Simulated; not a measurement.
Values are calculated unless marked as measured or tabulated.
Species: Pu XXXIII. Configuration: [Kr] 4d10 4f14 5s2.

Code: a radial shooting solver on a logarithmic mesh with Libxc functionals. Model: scalar-relativistic Kohn-Sham, r2SCAN, spin-unpolarised, spherical densities, finite nucleus; meta-GGA in the generalised Kohn-Sham scheme; Fermi nuclear charge, rms radius 5.8948 fm.

Energy parts (eV):
| part | energy |
|---|---|
| total | -791473.53 |
| kinetic | 940149.55 |
| electron-nucleus | -1950501.65 |
| Hartree | 231228.49 |
| exchange-correlation | -12349.91 |

Orbitals (lengths in bohr, moments of r in powers of bohr; r(max) is where P^2 peaks):
orbital  occ.  eigenvalue (eV)      <r^2>      <r>    r(max)  <1/r>
1s          2        -123287.6  0.0002464  0.01322  0.007815  127.4
2s          2        -24058.51   0.003666  0.05546   0.04670  30.09
2p          6        -20014.86   0.003314  0.05197   0.04014  24.84
3s          2        -6824.083    0.02340   0.1429    0.1322  11.10
3p          6        -5702.136    0.02527   0.1475    0.1354  9.626
3d         10        -4759.045    0.02108   0.1343    0.1109  8.901
4s          2        -2431.611     0.1060   0.3068    0.2931  4.880
4p          6        -2060.052     0.1230   0.3295    0.3134  4.295
4d         10        -1696.166     0.1316   0.3388    0.3152  3.902
4f         14        -1318.267     0.1236   0.3272    0.2709  3.589
5s          2        -1159.004     0.3832   0.5867    0.5803  2.442
5p          0        -1021.365     0.4498   0.6348    0.6302  2.193
6s          0        -684.3069      1.035   0.9644    0.9997  1.482

The highest occupied level is 5s at -1159.0 eV. The electron density at the nucleus is 8.026e+06 e/bohr^3 (large components only).

Cost: the calculation behind this needed 0.11 s (wall time) on one thread (processor not recorded).
